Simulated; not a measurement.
CH5F2NOSn, SMILES `C[O][Sn]([NH2])([F])[F]` at its PBE0-D4/def2-TZVP geometry, where that method's forces vanish. Total charge 0; spin multiplicity 1. Sn takes the def2 core potential.

```xyz
11

C     0.4248    1.6792    1.2255
O     0.4339    1.0498   -0.0452
Sn   -0.3894   -0.6709   -0.3058
N     0.0134   -1.4312   -2.0934
F    -2.2806   -0.5477   -0.1365
F     0.1216   -1.7317    1.2008
H    -0.5817    2.0055    1.5072
H     1.0655    2.5606    1.1527
H     0.8182    1.0283    2.0128
H     0.9729   -1.7384   -2.1913
H    -0.5987   -2.2034   -2.3268
```

What forces (eV/Å) does PBE-D4/def2-TZVPP give on these atoms? (Estimate.)

The calculation gave: 
```
C1  -0.038  0.051  0.235
O2   0.333  0.431 -0.426
Sn3  0.105 -0.125 -0.208
N4  -0.015  0.229 -0.432
F5  -0.726  0.051  0.047
F6   0.202 -0.412  0.591
H7  -0.206  0.086  0.086
H8   0.141  0.191 -0.019
H9   0.083 -0.114  0.190
H10  0.322 -0.120 -0.012
H11 -0.200 -0.269 -0.053
```

Wall times of runs on this molecule (11 atoms): PBE-D4/def2-TZVPP single point, 4.2 s on 2 threads; PBE0-D4/def2-TZVP vibrational analysis, 98 s on one NVIDIA H100 GPU, with 2 threads. The processor wasn't recorded. Some GPUs were shared, so the times are rough. The program was a development build.
